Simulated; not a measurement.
Neutral rutherfordium inside a hard spherical wall (all orbitals vanish at R), configuration held at [Rn] 5f14 6d2 7s2 and not refilled when levels cross. Calculated with a radial shooting solver on a logarithmic mesh with Libxc functionals: scalar-relativistic Kohn-Sham, LDA (Slater exchange, Perdew-Wang correlation), spin-unpolarised, spherical densities, point nucleus. Eigenvalues in eV, with the zero of energy where the potential of the charges vanishes at infinity; a dash marks a level that is unbound or too diffuse for the functional's potential to be trusted. A positive occupied level is held by the wall or, in an anion where self-interaction has pushed it up, behind a barrier. The pressure on the wall is -dE/dV.

| R (bohr) | E (hartree) | kinetic (hartree) | e(6p) | e(5f) | e(7s) | e(6d) | e(7p, empty) | e(7d, empty) | pressure (GPa) |
|---|---|---|---|---|---|---|---|---|---|
| free | -38506.2771 | 48566.064 | -33.581 | -17.509 | -6.048 | -2.319 | -1.252 | - | 0 |
| 15 | -38506.2771 | 48566.064 | -33.579 | -17.507 | -6.047 | -2.317 | -1.242 | 1.273 | < 0.0001 |
| 12 | -38506.2769 | 48566.065 | -33.560 | -17.488 | -6.034 | -2.301 | -1.187 | 2.014 | 0.00223 |
| 8 | -38506.2692 | 48566.124 | -33.129 | -17.046 | -5.717 | -1.921 | -0.364 | 5.573 | 0.307 |
| 6 | -38506.2076 | 48566.492 | -31.588 | -15.446 | -4.320 | -0.470 | 2.453 | 12.646 | 5.02 |
| 3.5 | -38504.8345 | 48572.564 | -22.015 | -4.919 | 12.712 | 11.699 | 30.981 | 59.739 | 397 |
| 3 | -38503.1481 | 48579.838 | -15.440 | 2.389 | 28.963 | 21.326 | 55.145 | 93.032 | 1350 |
| 2.5 | -38498.5363 | 48599.115 | -1.333 | 16.997 | 66.156 | 41.941 | 105.87 | 157.74 | 5710 |
| 1.5 | -38419.9488 | 48884.366 | 165.75 | 137.99 | 462.64 | 264.10 | 577.38 | 691.07 | 269000 |

Time and hardware: 9 timed runs behind this needed 0.19 to 0.24 s of wall time each (median 0.21 s), on one thread (processor not recorded).
